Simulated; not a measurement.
Reaction (cleavage of the Si–B bond): `CB[SiH2]Cl` + `C[SiH2]O` → `C[SiH2]O[SiH2]Cl` + `BC`

Isolated molecules relaxed with PBE0-D4/def2-TZVP; ΔE leaves out vibrations. CBS: MP2 limit from def2 TZ/QZ plus the TZ coupled-cluster correction, frozen cores. This one scheme is used for every species. Functionals use def2-TZVPP. HSE06 is defined as in plane-wave codes. Each species was taken in one conformer, which may not be the lowest.

| level | ΔE (kJ/mol) |
| --- | --- |
| HSE06-D4 | -127.6 |
| BHLYP-D4 | -155.9 |
| PBE | -115.4 |
| BLYP | -131.6 |
| RPA@PBE/def2-TZVPP | -141.4 |
| MP2/def2-SVP | -143.9 |
| CCSD(T)/def2-SVP | -136.3 |
| MP2/def2-TZVPP | -149.9 |

(1) What does CCSD(T)/CBS give? (Best estimate.)

Largest T1 diagnostic among the species: 0.010.

Answers

(1) Computed: -142.6 kJ/mol. The listed levels differ from it by 15.0, -13.3, 27.2, 11.0, 1.2, -1.3, 6.3, -7.3 kJ/mol.

From PBE to PBE0 (25 % exact exchange), in def2-TZVPP and without D4, ΔE moves by −9.3 kJ/mol. In def2-TZVPP, CCSD(T) changes the Hartree–Fock value by +21.8 kJ/mol (the triples alone add +2.4 kJ/mol) and MP2 changes it by +13.9 kJ/mol.

CCSD(T)/CBS has its own doubt, a few kJ/mol and more with outer-core shells, so smaller differences from it don't rank the levels.

Wall times of runs on species here (7 to 12 atoms): PBE0-D4/def2-TZVPP single point (4 runs), 1.3 to 7.5 s each; PBE0-D4/def2-TZVP vibrational analysis (4 runs), 38 s to 5.6 min each. They ran on 2 to 4 threads of Arm Neoverse N1 or Arm Neoverse V1 (where recorded). Some hosts were shared, and the program was a development build.
